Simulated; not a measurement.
Relaxation of C₃H₁₀O₂Si (16 atoms, charge 0, multiplicity 1), to a largest force component of 0.02 eV/Å in at most 40 steps.

Computed with an electronic-structure code, RKS r2SCAN-D4/STO-3G.

```xyz
16
Properties=species:S:1:pos:R:3:forces:R:3
C 0.631 -2.616 -0.567 -3.30 2.86 -1.99
C 0.889 -1.247 0.089 -0.27 0.45 0.96
O -0.180 -0.326 -0.250 -0.58 -0.81 -1.16
Si 0.009 1.227 0.378 -1.85 -0.19 0.41
C -1.136 2.392 -0.571 -1.71 -0.49 1.71
O -0.477 1.145 1.985 3.71 2.11 0.65
H -0.357 -2.956 -0.234 0.02 -0.34 0.05
H 0.550 -2.432 -1.671 0.35 -0.60 0.83
H 1.361 -3.293 -0.314 2.46 -2.32 0.62
H 1.861 -0.872 -0.251 0.82 0.22 -0.08
H 0.939 -1.391 1.197 0.26 -0.02 -0.01
H 1.360 1.677 0.316 0.63 0.33 0.29
H -2.238 2.122 -0.527 1.51 0.04 0.03
H -0.871 2.460 -1.589 0.49 0.16 -1.84
H -1.067 3.394 -0.134 0.12 0.08 -0.03
H -1.299 0.694 2.188 -2.65 -1.50 -0.44
```

Q: Where does it end, and by what steps?

A: The forces met the threshold. Limits of this set-up: minimal basis. After 7 steps the energy has fallen by 0.628 eV; O6 moved furthest, 0.24 Å.

```tsv
step	energy less start (eV)	largest force component (eV/Å)	accepted
0	0.0000	3.709	yes
1	-0.5266	0.929	yes
2	-0.6034	0.600	yes
3	-0.6179	0.243	yes
4	-0.6262	0.048	yes
5	-0.6268	0.091	yes
6	-0.6277	0.024	yes
7	-0.6278	0.018	yes
```

```xyz
16
Properties=species:S:1:pos:R:3
C 0.597 -2.590 -0.599
C 0.828 -1.224 0.107
O -0.154 -0.274 -0.413
Si 0.034 1.248 0.368
C -1.181 2.363 -0.523
O -0.248 1.118 2.049
H -0.416 -2.961 -0.390
H 0.711 -2.477 -1.686
H 1.327 -3.330 -0.240
H 1.879 -0.894 -0.083
H 0.735 -1.370 1.211
H 1.399 1.738 0.283
H -2.207 1.983 -0.453
H -0.930 2.437 -1.587
H -1.170 3.376 -0.107
H -1.227 0.835 2.107
```

Time of the run: 37 s on 1 thread of Arm Neoverse V1, on a shared host, peak memory 0.13 GiB.
